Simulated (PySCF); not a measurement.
A TDDFT job was run through a driver script with this input:

```
{"job": {"kind": "uv", "xc": "PBE0", "basis": "def2-SVPD", "ip": false, "nstates": 10}, "charge": 0, "multiplicity": 1}
In     2.039005     0.079821     0.189282
C      1.885458    -0.841275     2.136559
H      0.823947    -0.915523     2.413528
H      2.412912    -0.249120     2.898654
H      2.317592    -1.852774     2.115514
C      3.659374     0.823360    -1.026613
H      3.342296     0.851442    -2.078589
H      4.552626     0.188704    -0.937005
H      3.923008     1.844133    -0.712212
S      0.257395     1.950596     0.171626
C     -1.271365     1.231332     0.189473
C     -2.385685     2.154265     0.613285
C     -1.682672    -0.056699    -0.185800
C     -1.075266    -1.102136    -0.890854
C     -1.997060    -2.201783    -1.349489
S      0.538590    -1.338890    -1.352919
H     -2.945039     1.702840     1.448742
H     -2.001917     3.130933     0.931099
H     -3.098382     2.299430    -0.214495
H     -2.756172    -0.216286    -0.033686
H     -3.004587    -1.824862    -1.577426
H     -2.089942    -2.949477    -0.543350
H     -1.586835    -2.718380    -2.227104
```

Output:

```
coarse grid: 89120 points
cycle   1  E = -1257.8958673022  dE = -1.882e+01  |g| = 2.771e+00  |ddm| = 2.037e+01
cycle   2  E = -1194.1299163054  dE =  6.377e+01  |g| = 8.672e+00  |ddm| = 1.619e+02
cycle   3  E = -1258.4799863968  dE = -6.435e+01  |g| = 2.138e+00  |ddm| = 1.627e+02
cycle   4  E = -1259.6464497606  dE = -1.166e+00  |g| = 1.266e+00  |ddm| = 6.056e+00
cycle   5  E = -1259.9936009335  dE = -3.472e-01  |g| = 5.414e-01  |ddm| = 6.238e+00
cycle   6  E = -1260.0634245927  dE = -6.982e-02  |g| = 2.182e-01  |ddm| = 1.801e+00
cycle   7  E = -1260.0754278391  dE = -1.200e-02  |g| = 6.087e-02  |ddm| = 5.682e-01
cycle   8  E = -1260.0763472014  dE = -9.194e-04  |g| = 2.636e-02  |ddm| = 1.773e-01
cycle   9  E = -1260.0765220964  dE = -1.749e-04  |g| = 1.028e-02  |ddm| = 8.983e-02
cycle  10  E = -1260.0765503815  dE = -2.829e-05  |g| = 3.627e-03  |ddm| = 3.208e-02
cycle  11  E = -1260.0765540673  dE = -3.686e-06  |g| = 6.305e-04  |ddm| = 1.084e-02
final grid: 185832 points
cycle  12  E = -1260.0764588098  dE = -1.357e-07  |g| = 9.802e-04  |ddm| = 2.161e-02
cycle  13  E = -1260.0764580644  dE =  7.454e-07  |g| = 1.834e-03  |ddm| = 7.733e-03
cycle  14  E = -1260.0764591023  dE = -1.038e-06  |g| = 1.966e-04  |ddm| = 4.686e-03
cycle  15  E = -1260.0764591134  dE = -1.112e-08  |g| = 2.654e-05  |ddm| = 8.465e-04
cycle  16  E = -1260.0764591136  dE = -1.896e-10  |g| = 9.642e-06  |ddm| = 1.008e-04
converged SCF energy = -1260.0764591136

Static polarisability (au): isotropic 174.804, principal 135.993 190.732 197.685

Singlet excitations
state   eV       nm        f      main configurations
  1   2.8566    434.0   0.00024   H-1->L 0.99
  2   2.9824    415.7   0.06652   H->L 0.92
  3   3.5249    351.7   0.00770   H-2->L 0.57, H-3->L 0.39
  4   3.8870    319.0   0.08588   H-3->L 0.52, H-2->L 0.42
  5   4.9971    248.1   0.12717   H-4->L 0.93
  6   5.3914    230.0   0.01490   H-5->L 0.78, H-6->L 0.16
  7   5.4368    228.0   0.06749   H->L+1 0.95
  8   5.7779    214.6   0.03803   H-1->L+1 0.81, H-1->L+2 0.13
  9   5.8698    211.2   0.00445   H->L+3 0.73, H->L+4 0.19
 10   5.9484    208.4   0.11453   H->L+2 0.68, H->L+4 0.18

Triplet excitations (Tamm-Dancoff, eV): 1.9953 2.5130 3.3189 3.5881
```

Theory: PySCF, TDDFT PBE0/def2-SVPD, vertical, gas phase, core orbitals frozen in the response, def2 core potentials past Kr. One conformer (not necessarily the lowest) at the PBE0-D3(BJ)/def2-SVP geometry, without solvent, vibrations or thermal averaging. Atoms past krypton carry effective core potentials; spin–orbit coupling is left out.

(1) What is the polarisability anisotropy, √(½[(α1 − α2)² + (α2 − α3)² + (α3 − α1)²])?

(2) Give the mean polarisability in Å³.

(3) What share of the summed oscillator strength falls to the strongest level in this window?

(4) Which orbital energies lie behind H and L?

(5) Does any listed singlet fall in the visible range?

(6) Which species is it?

Answers

(1) 58.53 au.

(2) 174.80 au × 0.148185 = 25.90 Å³.

(3) State 5 at 248 nm: 0.1272 of 0.5269, or 24%.

(4) HOMO -6.47 eV and LUMO -2.74 eV, a gap of 3.74 eV; state 1 differs from that by -0.88 eV.

(5) 2 computed singlets (S1 to S2) lie in the visible range (380 to 750 nm), the largest f among them at 416 nm, f = 0.067; light of that wavelength is violet, and its complementary colour is yellow-green; a Tamm–Dancoff triplet lies at 621 nm, without intensity as long as spin–orbit coupling is left out.

(6) InMe2(sacsac) (`CC1=CC(C)=[S]->[In]([CH3])([CH3])[S]1`) (C7H13InS2).

The SCF starts on a coarse grid; the energy jumps when the final grid takes over, and dE counts afresh there. H and L stand for HOMO and LUMO.

The run took 3.6 min (with the writing of density and orbital grids) on Arm Neoverse V1, one thread, no GPU, shared host, and the process peaked at 1.7 GiB of memory.
